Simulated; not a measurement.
Reactions of F2H5NO2Si2 (`O[SiH](O)N[SiH](F)F`).

Isolated molecules relaxed with PBE0-D4/def2-TZVP; ΔE leaves out vibrations. CCSD(T)/CBS adds triple-zeta CCSD(T) − MP2 to the extrapolated MP2 energy (def2 sets, frozen cores). This one scheme is used for every species. Functionals use def2-TZVPP. B3LYP here is the variant with VWN-RPA as its local correlation; programs differ in this. For Br, Ge outer-core shells are correlated without core-valence functions, which leaves a few kJ/mol of doubt a bond. Scalar relativity is left out up to krypton. Each species was taken in one conformer, which may not be the lowest.

| reaction | ωB97M-V (eV) | MP2/CBS(def2) (eV) | B3LYP-D4 (eV) | CCSD(T)/CBS(def2) (eV) |
| --- | --- | --- | --- | --- |
| `O[SiH](O)N[SiH](F)F` + `F[SiH2][AlH2]` → `F[SiH](F)[AlH2]` + `O[SiH](O)N[SiH2]F` | 0.13 | 0.11 | 0.12 | 0.13 |
| `O[SiH](O)N[SiH](F)F` + `O[SiH](F)F` → `O[SiH](O)O[SiH](F)F` + `N[SiH](F)F` | -0.58 | -0.59 | -0.62 | -0.59 |
| `O[SiH](O)N[SiH](F)F` + `C[SiH2]S[SiH2]Cl` → `F[SiH](F)S[SiH2]Cl` + `C[SiH2]N[SiH](O)O` | 0.28 | 0.29 | 0.26 | 0.28 |
| `O[SiH](O)N[SiH](F)F` + `CNC` → `CN(C)[SiH](O)O` + `N[SiH](F)F` | 0.08 | 0.06 | 0.08 | 0.08 |
| `O[SiH](O)N[SiH](F)F` + `B[Si](F)(F)F` → `O[SiH](O)[Si](F)(F)F` + `BN[SiH](F)F` | -0.55 | -0.53 | -0.63 | -0.53 |
| `O[SiH](O)N[SiH](F)F` + HCl → `F[SiH](F)Cl` + `N[SiH](O)O` | -0.19 | -0.22 | -0.17 | -0.18 |
| `O[SiH](O)N[SiH](F)F` + `F[SiH2]S[SiH2]Cl` → `F[SiH2]S[SiH](F)F` + `O[SiH](O)N[SiH2]Cl` | 0.12 | 0.14 | 0.11 | 0.14 |
| `O[SiH](O)N[SiH](F)F` + `[OH][GeH3]` → `F[SiH](F)[O][GeH3]` + `N[SiH](O)O` | -0.59 | -0.61 | -0.60 | -0.61 |
| `O[SiH](O)N[SiH](F)F` + HBr → `F[SiH](F)Br` + `N[SiH](O)O` | -0.09 | -0.16 | -0.07 | -0.11 |
| `O[SiH](O)N[SiH](F)F` + `[OH][AlH2]` → `O[SiH](O)[O][AlH2]` + `N[SiH](F)F` | -0.61 | -0.63 | -0.63 | -0.63 |

Largest T1 diagnostic: 0.012, for `O[SiH](O)[Si](F)(F)F`.

Wall times of runs on species here (2 to 15 atoms): PBE0-D4/def2-TZVPP single point (27 runs), 0.2 to 14 s each on 2 to 4 threads, plus one NVIDIA H100 GPU for 7 of the runs; PBE0-D4/def2-TZVP vibrational analysis (18 runs), 1.5 s to 3.6 min each on 2 to 4 threads, plus one NVIDIA H100 GPU for one of the runs. They ran on various AMD EPYC, Arm Neoverse and Intel Xeon processors (where recorded). Some hosts and some GPUs were shared, so the times are rough. The program was a development build.
